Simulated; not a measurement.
An input meant for TeOF2⁻ (charge -1, doublet; atoms displaced at random, 0.03 Å in each coordinate).

```yaml
crystal:
  periodic: [true, true, true]
  atoms:
    - {symbol: Te, position_ang: [0.050996, -0.028269, 0.687761]}
    - {symbol: O, position_ang: [1.589839, -0.065212, -0.125416]}
    - {symbol: F, position_ang: [-0.820954, 1.378190, -0.326111]}
    - {symbol: F, position_ang: [-0.886614, -1.337037, -0.246474]}
basis:
  gaussian: {orbitals: def2-SVPD, nuclear_model: gaussian}
total_charge: -1
magnetization: {spin_polarized: true, initial_magnetization: 1}
hamiltonian: {xc: {name: LC-wPBE}}
scf: {omitted_lower_state_checks: [starts]}
```

```sh
$ dft run in.yaml --threads 4 --pin off --events-out ev --progress --plain --max-ram 3916MiB
```

It prints (some lines left out):

```
Error: YAML parse error: error: line 2 column 3: crystal: missing field `lattice` (a structure is typed as `lattice` and `atoms`, a molecule's as `atoms` in Å alone, or read from a run's directory, `checkpoint`)
 --> <input>:2:3
1 | crystal:
2 |   periodic: [true, true, true]
3 |   atoms:
4 |     - {symbol: Te, position_ang: [0.050996, -0.028269, 0.687761]}
```

In this input the species is marked periodic without a cell. The program refused the input.

The run behind this (4 atoms in its input) lasted 0.05 s of wall time on 4 threads of Arm Neoverse V2. The host was shared with other jobs. The program was a development build.
